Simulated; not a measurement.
C3H7ClZn, SMILES `C[CH](C)[Zn][Cl]` at its PBE0-D4/def2-TZVP geometry, where that method's forces vanish. Charge 0, multiplicity 1.

```xyz
12

C     0.3877   -1.2843    0.4233
C    -0.2529   -0.1185   -0.3228
C    -0.9003    0.8691    0.6425
Zn    1.0074    0.7585   -1.5309
Cl    2.3712    1.7079   -2.8380
H     0.8004   -2.0387   -0.2511
H     1.1970   -0.9526    1.0803
H    -0.3531   -1.7850    1.0598
H    -1.0337   -0.5186   -0.9807
H    -1.4231    1.6787    0.1273
H    -0.1657    1.3257    1.3123
H    -1.6348    0.3578    1.2779
```

Question: What forces (eV/Å) does B3LYP-D4/def2-TZVPP give on these atoms? (An estimate is asked.)

Answer: The calculation gave: 
```
C1   0.105 -0.188  0.103
C2  -0.174 -0.092 -0.113
C3  -0.105  0.163  0.139
Zn4 -0.025 -0.017  0.019
Cl5  0.145  0.101 -0.137
H6  -0.018  0.035  0.039
H7  -0.038 -0.021 -0.033
H8   0.038  0.018 -0.029
H9   0.055  0.029  0.043
H10  0.025 -0.038  0.031
H11 -0.039 -0.018 -0.033
H12  0.031  0.029 -0.028
```

B3LYP here is the variant with VWN-RPA as its local correlation; programs differ in this.

Wall-clock times of runs on this molecule (12 atoms): PBE0-D4/def2-TZVPP single point, 3.6 s; B3LYP-D4/def2-TZVPP single point, 6 s; PBE0-D4/def2-TZVP relaxation, 24 s; PBE0-D4/def2-TZVP vibrational analysis, 3.1 min. They ran on 4 threads of Intel Xeon Platinum 8488C. The hosts were shared, and the program was a development build.
